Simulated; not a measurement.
# Which is lower?

The two ends of one reaction step of C₂H₈BNS, singlet (PBE0-D4/def2-TZVP).

A:

| atom | x (Å) | y (Å) | z (Å) |
| --- | --- | --- | --- |
| B1 | -0.7348 | 1.1144 | 0.8661 |
| N2 | 0.2956 | 0.1522 | 0.0939 |
| C3 | 0.2342 | -1.2267 | 0.6043 |
| C4 | 0.1135 | 0.2240 | -1.3646 |
| S5 | -0.0575 | 2.3774 | 1.7562 |
| H6 | 1.1930 | 0.5694 | 0.3463 |
| H7 | -1.8553 | 0.7328 | 0.6533 |
| H8 | 0.9637 | -1.8584 | 0.0938 |
| H9 | 0.4375 | -1.2111 | 1.6743 |
| H10 | -0.7698 | -1.6160 | 0.4372 |
| H11 | 0.2321 | 1.2599 | -1.6795 |
| H12 | 0.8428 | -0.4082 | -1.8746 |
| H13 | -0.8953 | -0.1096 | -1.6068 |

B:

```xyz
13
angstrom
B -0.2242 0.7775 1.1664
N -0.0538 -0.1292 0.1220
C -0.2926 -1.5421 0.3182
C 0.3619 0.1774 -1.2230
S 0.0205 2.5728 1.1607
H 0.4118 2.7739 -0.1076
H -0.5789 0.3623 2.2302
H 0.6149 -2.1237 0.1162
H -0.6042 -1.7279 1.3443
H -1.0766 -1.9034 -0.3580
H 0.5194 1.2456 -1.3544
H 1.2978 -0.3379 -1.4688
H -0.3961 -0.1453 -1.9461
```

Program: an electronic-structure code. Basis: def2-TZVPP. Cores are frozen in the correlated methods. B3LYP uses VWN-RPA correlation.

Problem. Which structure is lower at CCSD(T), and by how much? (An estimate is asked for; the value comes from the calculation.)

Solution. By the calculation: B, by 18.81 kcal/mol (electronic energy, against the other). By their contacts, A is C₂H₈BNS ([CH3][NH]([CH3])[BH][S]) and B is C₂H₈BNS ([CH3][N]([CH3])[BH][SH]).

All methods give the same order:

```tsv
method	E(B) − E(A) (kcal/mol)
SPW92	-20.99
PBE-D4	-20.56
BLYP-D4	-20.92
r2SCAN-D4	-20.04
B97M-V	-20.58
PBE0-D4	-20.77
B3LYP-D4	-21.25
r2SCAN0-D4	-20.33
BHLYP-D4	-21.64
CAM-B3LYP-D4	-21.87
wB97X-V	-21.11
wB97M-V	-20.27
B2PLYP	-20.20
PBE-QIDH	-19.95
RPA on PBE	-18.90
HF	-21.61
MP2	-18.25
CCSD	-19.63
CCSD(T)	-18.81
```

T1 diagnostic: at most 0.014.

Labels in which every atom is bracketed show which atoms are joined, not bond orders.

For scale, one of the runs: CCSD(T)/def2-TZVPP, 278 basis functions, launched by `dft run in.yaml --threads 8 --pin off --events-out ev --progress --plain --max-ram 19148MiB`. The run took 37 s on 8 CPU threads of an AMD EPYC 9R45 (shared host), with 7.9 GiB of host memory at its peak.
